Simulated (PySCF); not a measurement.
Molecule: `[AsH3+][AlH2-][CH2]C`, C₂H₁₀AlAs.

Mapped SMILES: `[CH3:1][CH2:2][AlH2-:3][AsH3+:4]` (H(Xn): hydrogen on atom n).

Geometry PBE0-D3(BJ)/def2-SVP throughout; GIAO in PySCF, gas phase, one conformer, non-relativistic; equivalent atoms averaged; functional PBE0.

Problem. How do the shifts δ (against TMS, AlH4-, AsH3 at the same level) depend on the basis set? (ppm; last column core-seconds on 1 thread of an x86-64 server CPU, shared host)

Solution. 
```csv
basis set,functions,C1,C2,Al3,As4,H(As4),H(Al3),H(C1),H(C2),core-s
STO-3G,47,20.5,6.9,40.6,-35.8,1.66,1.57,0.29,-0.57,6.5
6-31G,78,15.3,2.3,80.6,58.4,3.35,4.95,1.19,0.20,13
6-31G*,98,14.8,1.3,74.3,110.8,3.57,4.79,1.07,0.10,14
cc-pVDZ,123,15.1,3.0,67.7,92.0,3.48,4.38,1.01,0.15,17
def2-SVP,128,13.1,0.2,63.3,82.9,3.55,4.37,0.91,-0.01,17
pcSseg-1,149,13.9,0.5,74.3,127.8,3.52,4.27,1.04,0.09,12
def2-TZVP,207,13.5,2.1,74.4,123.5,3.68,4.51,1.04,0.13,31
```

Problem. Which nucleus moves most, in ppm?

Solution. As4 (arsenic bonded to Al, 3 H): from -35.8 ppm with STO-3G to 127.8 ppm with pcSseg-1. The smallest spread is 0.77 ppm, at H(C2). Proton shifts span only some 12 ppm, so a few tenths of a ppm matter as much there as several ppm in carbon.

Problem. Taking the largest basis, def2-TZVP (207 functions), as the yardstick, rank the others by their worst heavy-atom deviation.

Solution. pcSseg-1 4.3 ppm (149 functions), 6-31G* 12.7 ppm (98 functions), cc-pVDZ 31.5 ppm (123 functions), def2-SVP 40.6 ppm (128 functions), 6-31G 65.1 ppm (78 functions), STO-3G 159.4 ppm (47 functions).

Relativistic effects, spin–orbit coupling among them, are left out; they matter for As and for the light atoms bonded to it.

A small basis that lands close on one nucleus may do so by chance; judge by the trend and by all nuclei.
